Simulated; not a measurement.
Charge is removed step by step from the 6d5/2 level of Mt, starting from [Rn] 5f14 6d(3/2: 4, 5/2: 3) 7s2. Method: Dirac Kohn-Sham, PBEsol, spin-unpolarised, spherical densities, point nucleus; computed with a radial shooting solver on a logarithmic mesh with Libxc functionals.

removed (e) = 0: E - E(0) (eV) 0.000; eigenvalue (eV) -4.862; E minus straight line (eV) 0.000
removed (e) = 0.125: E - E(0) (eV) 0.674; eigenvalue (eV) -5.921; E minus straight line (eV) -0.489
removed (e) = 0.25: E - E(0) (eV) 1.481; eigenvalue (eV) -7.005; E minus straight line (eV) -0.844
removed (e) = 0.375: E - E(0) (eV) 2.426; eigenvalue (eV) -8.113; E minus straight line (eV) -1.062
removed (e) = 0.5: E - E(0) (eV) 3.510; eigenvalue (eV) -9.244; E minus straight line (eV) -1.140
removed (e) = 0.625: E - E(0) (eV) 4.738; eigenvalue (eV) -10.396; E minus straight line (eV) -1.076
removed (e) = 0.75: E - E(0) (eV) 6.110; eigenvalue (eV) -11.570; E minus straight line (eV) -0.866
removed (e) = 0.875: E - E(0) (eV) 7.631; eigenvalue (eV) -12.763; E minus straight line (eV) -0.508
removed (e) = 1: E - E(0) (eV) 9.302; eigenvalue (eV) -13.975; E minus straight line (eV) 0.000

Removing the whole electron costs 9.302 eV by Delta-SCF, against 4.862 eV from minus the eigenvalue at the starting occupation. Slater's transition state (half an electron removed) gives 9.244 eV. Integrating minus the eigenvalue over the occupation (Janak's theorem) gives 9.302 eV. The mean slope of the eigenvalue, de/dn, is 9.11 eV per electron.

Timing: 9 timed runs behind this took 0.23 to 0.27 s of wall time each (median 0.24 s), on one thread (processor not recorded).
